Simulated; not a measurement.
`O=CB[SiH3]` + `NBO` → `NBO[SiH3]` + `BC=O`  (cleavage of the Si–B bond)

Isolated molecules relaxed with PBE0-D4/def2-TZVP; ΔE leaves out vibrations. CBS: MP2 limit from def2 TZ/QZ plus the TZ coupled-cluster correction, frozen cores. This one scheme is used for every species. DFT in def2-TZVPP. One conformer a species, not always the lowest.

CCSD(T)/CBS gives -23.6 kcal/mol.

**Question.** Another level gave -24.6 kcal/mol. Which?
A. r2SCAN-D4/def2-TZVPP
B. BHLYP-D4/def2-TZVPP
C. HF/def2-TZVPP
D. B2PLYP/def2-TZVPP

**Answer.** D. B2PLYP -24.6, BHLYP-D4 -26.2, r2SCAN-D4 -21.5, HF/def2-TZVPP -29.9 kcal/mol.

Largest T1 diagnostic among the species: 0.021, so the coupled-cluster value is less sure than usual.

At CCSD(T), def2-SVP lies +3.0 kcal/mol from the extrapolated value and def2-TZVPP +0.1 kcal/mol. Leaving LDA and LC-ωPBE aside and taking each functional with its dispersion term where it has one, the values, not all of them listed here, spread over 8.8 kcal/mol, from BHLYP-D4 to PBE-D4.

CCSD(T)/CBS has its own doubt, a few kJ/mol and more with outer-core shells, so smaller differences from it don't rank the levels.

Wall times of runs on species here (6 to 10 atoms): LC-wPBE/def2-TZVPP single point (3 runs), 1.2 to 2.9 s each; PBE0-D4/def2-TZVP vibrational analysis (4 runs), 29 s to 2.1 min each. They ran on 2 threads of AMD EPYC 7R13 or Arm Neoverse V1 (where recorded). Some hosts were shared with other jobs. The program was a development build.
